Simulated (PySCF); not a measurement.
Si(H)(vinyl)(NH2)2 (C2H8N2Si), SMILES [SiH](N)(C=C)N. Atoms are numbered in the order given.

```xyz
13

Si     0.3817     0.3387    -0.3754
N      1.2311    -0.9150    -1.2061
N      1.0775     0.7701     1.1522
C     -1.3789    -0.2943    -0.2318
C     -2.0641    -0.2498     0.9216
H      0.4298     1.6185    -1.1485
H      0.8988    -1.8722    -1.1643
H      2.2369    -0.8781    -1.3366
H      1.1498     0.1066     1.9174
H      1.0268     1.7240     1.4942
H     -1.8861    -0.7119    -1.1153
H     -3.0953    -0.6128     1.0164
H     -1.6065     0.1631     1.8308
```
Charge 0, spin multiplicity 1.

The structure is a stationary point at r2SCAN-D4/def2-SVP. One conformer was computed; it need not be the lowest.

Method: PBE/def2-TZVP run with PySCF.

ESP charges are fitted to the potential on shells at 1.4 to 2.0 van der Waals radii. Atomic charges (e):

```tsv
atom	meta-Löwdin	Löwdin	IAO	ESP fit
Si1	0.91	0.05	___	1.02
N2	-0.73	-0.24	-0.85	-1.17
N3	-0.74	-0.25	-0.86	-1.08
C4	-0.37	-0.29	-0.45	-0.46
C5	-0.23	-0.22	___	-0.24
H6	-0.13	-0.03	___	-0.16
H7	0.24	0.16	0.27	0.43
H8	0.24	0.15	0.27	0.43
H9	0.23	0.15	0.26	0.40
H10	0.24	0.15	0.27	0.38
H11	0.12	0.14	0.15	0.19
H12	0.12	0.12	___	0.15
H13	0.11	0.12	___	0.11
```

**Question.** Fill in the missing entries. (An estimate is asked for; the answer gives what the named calculation found.)

**Answer.** 
- Si1, IAO: 1.10
- C5, IAO: -0.28
- H6, IAO: -0.16
- H12, IAO: 0.15
- H13, IAO: 0.14

Computed Mayer and Wiberg (Löwdin basis) orders of the bonds:
```
bond    Mayer  Wiberg
------  -----  ------
Si1–N2   1.21    1.53
Si1–N3   1.16    1.51
Si1–C4   0.94    1.07
C4–C5    1.93    2.22
Si1–H6   0.92    0.88
N2–H7    0.92    0.95
N2–H8    0.92    0.96
N3–H9    0.92    0.96
N3–H10   0.92    0.96
C4–H11   0.92    0.84
C5–H12   0.94    0.90
C5–H13   0.94    0.89
```
